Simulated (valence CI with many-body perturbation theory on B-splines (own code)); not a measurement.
# Forbidden lines of Fl XLIII

Computed by relativistic CI+MBPT: four valence electrons over a frozen Dirac-Fock core [Xe] 4f14, radial functions for each j: 9 s, 9 p, 10 d, 8 f, 5 g, 3 h, 1 i, with the one-electron correlation potential Σ1 (screened to all orders), the two-electron term Σ2, the three-electron term Σ3, Breit, model QED; selected single and double excitations, second order for the rest (own B-spline code, finite nucleus).

The last digits are not significant, and no measured levels were compared; by estimate large intervals hold to a few tenths of a per cent, small ones and those within an open d or f shell to about a per cent. The list stops below the first excitations out of the core. Only levels of the ground parity were solved; by the run's estimate the other parity begins above the list, which can be wrong where configurations are misplaced. The start configuration was taken from a lighter ion of the sequence.

Lines 1 to 50 of 69 in falling wavelength, among levels below 137.39 eV, chosen from the decays that carry over 1 % of a level's rate. Wavelengths and rates use the calculated energies. Electric multipoles are in the length gauge, E1 and E2 with the static RPA response of the core. Weak lines are less certain than strong ones. Lines between different terms over intervals too small for the method are left out, as are lines whose strength nearly cancels. The highest levels of a list are the least certain. Branching is blank where the lifetime is uncertain.

Levels are named by their leading jj configuration (3d3/2^4 stands for four electrons in 3d with j = 3/2), which in mixed levels can hold well under half, so a name can repeat and another be missing. Letters in brackets count levels of one name in rising energy.

| λ vac (nm) | Upper | Lower | Type | A (s⁻¹) | Branch % |
| --- | --- | --- | --- | --- | --- |
| 1286 | (5d3/2^3 5d5/2) J=3 | (5d3/2^3 5d5/2) J=2 | M1 | 4.17e+00 |  |
| 627.7 | (5d3/2^3 5d5/2) J=3 | (5d3/2^3 5d5/2) J=4 | M1 | 2.69e+01 |  |
| 229.7 | (5d3/2^3 5d5/2) J=2 | (5d3/2^3 5d5/2) J=1 | M1 | 8.44e+02 | 17.3 |
| 209.7 | (5d3/2^2 5d5/2^2) J=2 [d] | (5d3/2^2 5d5/2^2) J=2 [c] | M1 | 7.90e+02 | 1.6 |
| 83.15 | (5d3/2^2 5d5/2^2) J=2 [d] | (5d3/2^2 5d5/2^2) J=3 [a] | M1 | 9.24e+02 | 1.8 |
| 70.25 | (5d3/2^2 5d5/2^2) J=0 [b] | (5d3/2^2 5d5/2^2) J=1 | M1 | 1.12e+04 | 5.6 |
| 36.78 | (5d3/2 5d5/2^3) J=4 | (5d3/2^2 5d5/2^2) J=4 [c] | M1 | 2.55e+04 | 1.5 |
| 36.54 | (5d3/2 5d5/2^3) J=3 | (5d3/2^2 5d5/2^2) J=4 [c] | M1 | 3.30e+04 | 1.8 |
| 35.93 | (5d3/2 5d5/2^3) J=2 | (5d3/2^2 5d5/2^2) J=2 [d] | M1 | 2.61e+04 | 1.8 |
| 34.89 | (5d3/2 5d5/2^3) J=3 | (5d3/2^2 5d5/2^2) J=2 [c] | M1 | 2.92e+04 | 1.5 |
| 32.56 | (5d3/2^2 5d5/2^2) J=2 [a] | (5d3/2^3 5d5/2) J=3 | M1 | 2.87e+04 | 2.0 |
| 31.76 | (5d3/2^2 5d5/2^2) J=2 [a] | (5d3/2^3 5d5/2) J=2 | M1 | 2.25e+05 | 15.7 |
| 31.30 | (5d3/2^2 5d5/2^2) J=4 [a] | (5d3/2^3 5d5/2) J=3 | M1 | 9.01e+04 | 10.2 |
| 31.25 | (5d3/2 5d5/2^3) J=3 | (5d3/2^2 5d5/2^2) J=2 [b] | M1 | 3.65e+04 | 1.9 |
| 31.01 | (5d3/2^2 5d5/2^2) J=3 [a] | (5d3/2^3 5d5/2) J=3 | M1 | 5.09e+05 | 58.1 |
| 31.00 | (5d3/2 5d5/2^3) J=3 | (5d3/2^2 5d5/2^2) J=4 [b] | M1 | 7.32e+04 | 3.9 |
| 30.68 | (5d3/2 5d5/2^3) J=2 | (5d3/2^2 5d5/2^2) J=2 [c] | M1 | 5.25e+04 | 3.7 |
| 30.65 | (5d3/2 5d5/2^3) J=4 | (5d3/2^2 5d5/2^2) J=3 [b] | M1 | 2.59e+04 | 1.5 |
| 30.28 | (5d3/2^2 5d5/2^2) J=3 [a] | (5d3/2^3 5d5/2) J=2 | M1 | 3.59e+05 | 40.9 |
| 30.01 | (5d3/2 5d5/2^3) J=1 | (5d3/2^2 5d5/2^2) J=2 [b] | M1 | 6.19e+04 | 2.7 |
| 29.81 | (5d3/2^2 5d5/2^2) J=4 [a] | (5d3/2^3 5d5/2) J=4 | M1 | 7.87e+05 | 89.6 |
| 29.78 | (5d3/2^3 5d5/2) J=1 | (5d3/2^4) J=0 | M1 | 8.75e+05 | 100.0 |
| 29.12 | (5d3/2 5d5/2^3) J=5 | (5d3/2^2 5d5/2^2) J=4 [b] | M1 | 3.59e+05 | 37.5 |
| 28.97 | (5d3/2 5d5/2^3) J=4 | (5d3/2^2 5d5/2^2) J=5 | M1 | 7.27e+04 | 4.3 |
| 28.72 | (5d3/2 5d5/2^3) J=1 | (5d3/2^2 5d5/2^2) J=1 | M1 | 4.41e+05 | 19.6 |
| 28.52 | (5d3/2^2 5d5/2^2) J=5 | (5d3/2^3 5d5/2) J=4 | M1 | 4.21e+05 | 99.7 |
| 28.29 | (5d3/2^2 5d5/2^2) J=3 [b] | (5d3/2^3 5d5/2) J=3 | M1 | 1.27e+05 | 23.5 |
| 28.21 | (5d3/2^2 5d5/2^2) J=1 | (5d3/2^3 5d5/2) J=2 | M1 | 7.70e+05 | 99.1 |
| 28.01 | (5d3/2 5d5/2^3) J=5 | (5d3/2^2 5d5/2^2) J=6 | M1 | 1.80e+05 | 18.8 |
| 27.98 | (5d3/2 5d5/2^3) J=4 | (5d3/2^2 5d5/2^2) J=3 [a] | M1 | 3.91e+05 | 23.0 |
| 27.90 | (5d3/2^2 5d5/2^2) J=2 [a] | (5d3/2^3 5d5/2) J=1 | M1 | 1.18e+06 | 82.2 |
| 27.85 | (5d3/2^2 5d5/2^2) J=4 [b] | (5d3/2^3 5d5/2) J=3 | M1 | 1.67e+05 | 95.9 |
| 27.84 | (5d3/2 5d5/2^3) J=3 | (5d3/2^2 5d5/2^2) J=3 [a] | M1 | 6.29e+05 | 33.3 |
| 27.82 | (5d3/2 5d5/2^3) J=2 | (5d3/2^2 5d5/2^2) J=2 [b] | M1 | 3.92e+05 | 27.6 |
| 27.77 | (5d3/2 5d5/2^3) J=6 | (5d3/2^2 5d5/2^2) J=6 | M1 | 3.58e+05 | 45.7 |
| 27.75 | (5d3/2 5d5/2^3) J=4 | (5d3/2^2 5d5/2^2) J=4 [a] | M1 | 1.18e+06 | 69.3 |
| 27.75 | (5d3/2^2 5d5/2^2) J=0 [a] | (5d3/2^3 5d5/2) J=1 | M1 | 1.87e+06 | 100.0 |
| 27.68 | (5d3/2^2 5d5/2^2) J=6 | (5d3/2^3 5d5/2) J=4 | E2 | 9.59e+02 |  |
| 27.68 | (5d3/2^2 5d5/2^2) J=3 [b] | (5d3/2^3 5d5/2) J=2 | M1 | 1.34e+04 | 2.5 |
| 27.66 | (5d3/2^2 5d5/2^2) J=2 [b] | (5d3/2^3 5d5/2) J=3 | M1 | 5.75e+03 | 2.1 |
| 27.26 | (5d3/2^2 5d5/2^2) J=4 [b] | (5d3/2^3 5d5/2) J=2 | E2 | 2.20e+03 | 1.3 |
| 27.21 | (5d3/2 5d5/2^3) J=2 | (5d3/2^2 5d5/2^2) J=3 [b] | M1 | 4.25e+05 | 29.9 |
| 27.20 | (5d3/2 5d5/2^3) J=5 | (5d3/2^2 5d5/2^2) J=5 | M1 | 2.50e+05 | 26.2 |
| 27.07 | (5d3/2^2 5d5/2^2) J=2 [b] | (5d3/2^3 5d5/2) J=2 | M1 | 2.29e+05 | 85.4 |
| 27.07 | (5d3/2^2 5d5/2^2) J=2 [b] | (5d3/2^3 5d5/2) J=2 | E2 | 3.24e+03 | 1.2 |
| 27.07 | (5d3/2^2 5d5/2^2) J=3 [b] | (5d3/2^3 5d5/2) J=4 | M1 | 3.94e+05 | 73.2 |
| 26.98 | (5d3/2 5d5/2^3) J=6 | (5d3/2^2 5d5/2^2) J=5 | M1 | 4.21e+05 | 53.8 |
| 26.72 | (5d3/2 5d5/2^3) J=2 | (5d3/2^2 5d5/2^2) J=1 | M1 | 1.47e+05 | 10.3 |
| 26.70 | (5d3/2 5d5/2^3) J=3 | (5d3/2^2 5d5/2^2) J=2 [a] | M1 | 1.07e+06 | 56.6 |
| 26.67 | (5d3/2^2 5d5/2^2) J=4 [b] | (5d3/2^3 5d5/2) J=4 | M1 | 2.92e+03 | 1.7 |

The run behind this took 2.4 min (wall time) on one thread of Arm Neoverse V1. The host was shared with other jobs, which can slow a run.
